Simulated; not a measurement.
Program: an electronic-structure code.

The input (input.yaml):

```yaml
crystal:
  periodic: [false, false, false]
  atoms:
    - { symbol: C, position_ang: [-1.103138, 0.800806, -0.484247] }
    - { symbol: Cd, position_ang: [0.363569, -0.439132, 0.427656] }
    - { symbol: S, position_ang: [1.987917, -1.83337, 1.47264] }
    - { symbol: H, position_ang: [-1.995744, 0.208318, -0.733277] }
    - { symbol: H, position_ang: [-0.695763, 1.23865, -1.407768] }
    - { symbol: H, position_ang: [-1.38868, 1.613226, 0.20008] }
    - { symbol: H, position_ang: [2.893039, -1.656698, 0.479216] }
basis:
  gaussian: { orbitals: def2-SVP }
hamiltonian:
  xc: b3lyp
  dispersion: d4
md:
  timestep: 0.5
  n_steps: 25
  ensemble: npt_langevin
  temperature: 700.0
  initial_velocities: maxwell_boltzmann
  seed: 605459
  pressure: 1.0
scf:
  lower_state_search: "off"
```

Command:

```bash
$ dft run input.yaml --threads 1 --pin off --max-ram 2048MiB --backend cpu --events-out ev --progress --plain --runs-dir out
```

Problem. What does the program answer?

Solution. The program refused the input.

```
Error: invalid value for `basis.gaussian`: such a run doesn't read md.pressure; remove what it names
```

The B3LYP-D4/def2-SVP dynamics run behind this (7 atoms in its input) lasted 0.03 s of wall time on one thread of Arm Neoverse V2. The host was shared with other jobs. The program was a development build.
